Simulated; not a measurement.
Values are calculated unless marked as measured or tabulated.
All-electron atom: U II in [Rn] 5f3 6d1 7s1 (not the ground configuration). Code: a radial shooting solver on a logarithmic mesh with Libxc functionals. Model: Dirac Kohn-Sham, PBE, spin-unpolarised, spherical densities, finite nucleus; open shells fill j = l - 1/2 first; Fermi nuclear charge, rms radius 5.8571 fm.

Radial electron density D(r) = 4 pi r^2 rho(r):

```
   r/bohr * D(r) (the largest magnitude, 177, reaches the edge; | marks zero)
 0.003125 |                         *
 0.004304 |                                 *
 0.005927 |                                        *
 0.008097 |                                           *
  0.01115 |                                          *
  0.01536 |                                       *
  0.02098 |                                       *
  0.02889 |                                              *
  0.03978 |                                                      *
  0.05435 |                                                  *
  0.07485 |                                            *
   0.1031 |                                                   *
   0.1408 |                                                *
   0.1939 |                                 *
   0.2671 |                                     *
   0.3648 |                               *
   0.5024 |              *
   0.6919 |           *
   0.9529 |      *
    1.302 |   *
    1.793 | *
    2.469 |*
    3.373 *
    4.645 *
    6.396 *
    8.738 *
```

D(r) has 4 maxima, at r = 0.00884, 0.0421, 0.117, 0.292 bohr, and minima at 0.0180, 0.0743, 0.208 bohr, inside which lie 2.07, 10.90, 30.14 electrons.

Cost: the run behind this took 0.29 s of wall time on one thread (processor not recorded).
